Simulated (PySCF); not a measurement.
Job file and geometry (Å, from GFN2-xTB) of an NMR shielding run on `C=C[CH2][Ga-]([NH3+])([Cl])[Cl]`, C$_{3}$H$_{8}$Cl$_{2}$GaN, PySCF 2.14.0, density-fitted response routines, GIAO PBE0/pcSseg-1 NMR shielding, non-relativistic, gas phase; density fitting, a coarse starting grid and PySCF grid level 2 are the driver's defaults:

```
$ OMP_NUM_THREADS=1 python probes_run.py task.json out

{"job": {"kind": "nmr", "xc": "PBE0", "basis": "pcSseg-1"}, "charge": 0, "multiplicity": 1}
C      1.755936     1.055147     0.415991
C      1.542705    -0.188628     0.005217
C      0.710087    -0.560041    -1.162219
Ga    -1.138819    -1.192189    -0.471574
N     -1.539325     0.667720     0.763890
Cl    -1.215143    -2.590498     1.111747
Cl    -2.833923    -1.132428    -1.731025
H      1.365937     1.905790    -0.124519
H      2.361518     1.274747     1.279103
H      1.970266    -1.015491     0.560830
H      1.180936    -1.367956    -1.729755
H      0.553331     0.290009    -1.832634
H     -0.620850     0.988578     1.074664
H     -1.988188     1.413086     0.237111
H     -2.108881     0.460144     1.581260
```

Problem. Write the output of this run.

Solution. 
```
coarse grid: 60488 points
cycle   1  E = -3018.1120346217  dE = -5.318e-02  |g| = 1.088e+00  |ddm| = 3.551e+00
cycle   2  E = -3018.0304285113  dE =  8.161e-02  |g| = 1.329e+00  |ddm| = 1.501e+00
cycle   3  E = -3018.2474601572  dE = -2.170e-01  |g| = 9.426e-02  |ddm| = 9.558e-01
cycle   4  E = -3018.2488584044  dE = -1.398e-03  |g| = 3.488e-02  |ddm| = 1.289e-01
cycle   5  E = -3018.2491289580  dE = -2.706e-04  |g| = 1.020e-02  |ddm| = 4.025e-02
cycle   6  E = -3018.2491526787  dE = -2.372e-05  |g| = 3.404e-03  |ddm| = 1.081e-02
cycle   7  E = -3018.2491553212  dE = -2.642e-06  |g| = 8.588e-04  |ddm| = 3.133e-03
final grid: 124376 points
cycle   8  E = -3018.2491746036  dE =  1.463e-07  |g| = 1.285e-03  |ddm| = 2.453e-03
cycle   9  E = -3018.2491739960  dE =  6.075e-07  |g| = 2.014e-03  |ddm| = 2.636e-03
cycle  10  E = -3018.2491750107  dE = -1.015e-06  |g| = 1.787e-04  |ddm| = 1.614e-03
cycle  11  E = -3018.2491750185  dE = -7.871e-09  |g| = 1.514e-05  |ddm| = 1.582e-04
cycle  12  E = -3018.2491750186  dE = -5.275e-11  |g| = 4.689e-06  |ddm| = 1.846e-05
converged SCF energy = -3018.2491750186

GIAO shielding tensors (ppm)
atom      isotropic    diamagn.    paramagn.     s11        s22        s33       span
  0 C       74.073     256.938    -182.865    -34.142     99.705    156.655    190.796
  1 C       31.873     257.465    -225.591    -95.292     26.164    164.747    260.039
  2 C      153.486     253.517    -100.031    126.880    157.891    175.687     48.807
  3 Ga    1444.632    2638.677   -1194.045   1213.380   1554.953   1565.563    352.183
  4 N      235.720     318.238     -82.518    217.720    223.246    266.193     48.473
  5 Cl     964.607    1149.545    -184.938    892.572    968.259   1032.990    140.418
  6 Cl     966.599    1148.730    -182.131    889.995    960.561   1049.241    159.246
  7 H       26.687      32.961      -6.274     22.564     25.937     31.560      8.996
  8 H       26.672      30.552      -3.880     23.299     25.507     31.211      7.912
  9 H       24.876      31.872      -6.995     21.647     24.085     28.897      7.250
 10 H       29.381      29.611      -0.230     25.302     27.513     35.327     10.025
 11 H       29.703      32.335      -2.632     25.843     28.462     34.803      8.960
 12 H       27.465      32.869      -5.403     17.550     25.449     39.396     21.845
 13 H       30.503      30.803      -0.300     24.511     26.091     40.906     16.395
 14 H       30.306      29.779       0.527     23.938     27.040     39.941     16.003
```

Relativistic effects, spin–orbit coupling among them, are left out; they matter for Ga and for the light atoms bonded to it.

Size and cost of the density-fitted run: 197 basis functions, 70 s wall time on 1 thread of an Arm Neoverse N1, shared host; peak memory 0.92 GiB.
